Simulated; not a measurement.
The numbers below are computed, except where a source is named.
Spin polarisation of the 7p5 shell in Ts. Start: [Rn] 5f14 6d10 7s2 7p(up 2.5, down 2.5); electrons of 7p are moved from spin down to spin up, other shells keep equal spins. Level of theory: scalar-relativistic Kohn-Sham, r2SCAN, spin-polarised, spherical densities, finite nucleus; meta-GGA in the generalised Kohn-Sham scheme; Fermi nuclear charge, rms radius of each element as measured or else 0.836 A^(1/3) + 0.57 fm (a radial shooting solver on a logarithmic mesh with Libxc functionals).

moment (Bohr magnetons)  E - E(0) (eV)  e(7p up) (eV)  e(7p down) (eV)  7s down minus up (eV)
0                                0.000         -6.386           -6.386                  0.000
0.25                            -0.012         -6.480           -6.287                  0.127
0.5                             -0.048         -6.570           -6.184                  0.254
0.75                            -0.108         -6.656           -6.075                  0.381
1                               -0.193         -6.738           -5.961                  0.509

At moment 1 the spin-polarisation energy is -0.193 eV and the 7p exchange splitting 0.776 eV, that is 0.776 eV per Bohr magneton; E = -I m^2/4 would give I = 0.773 eV.

Run times: 5 timed runs behind this took 0.36 s of wall time each, on one thread (processor not recorded).
